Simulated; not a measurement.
Valence configurations of the plutonium ion Pu3+ (all share [Rn]). Method: Dirac Kohn-Sham, PBE, spin-unpolarised, spherical densities, finite nucleus; open shells fill j = l - 1/2 first; Fermi nuclear charge, rms radius 5.8948 fm; computed with a radial shooting solver on a logarithmic mesh with Libxc functionals. Energies are relative to 5f5; eigenvalues in eV.

valence	E (eV)	e(5f5/2)	e(6d3/2)	e(7p1/2)	e(7s1/2)
5f5	0.000	-28.468	-	-	-
5f4.5 6d0.5	2.924	-30.345	-23.920	-	-
5f4.5 7p0.5	5.858	-31.767	-	-18.893	-
5f4 7s1	7.901	-34.325	-	-	-24.381
5f4 7p1	12.900	-35.172	-	-19.866	-
5f3 6d2	15.326	-36.272	-26.091	-	-
5f3 7s2	20.019	-40.582	-	-	-26.222
5f2 6d2 7s1	29.709	-42.629	-29.000	-	-25.917
5f3 7p2	30.754	-42.226	-	-21.748	-
5f2 6d1 7p2	44.160	-46.507	-31.709	-22.263	-

NIST lists [Rn] 5f5 as the ground configuration; this level of theory agrees among the configurations tried. The energies are those of spherical spin-averaged densities, not of single terms.

Timing: 10 timed runs behind this needed 0.21 to 0.23 s of wall time each (median 0.22 s), on one thread (processor not recorded).
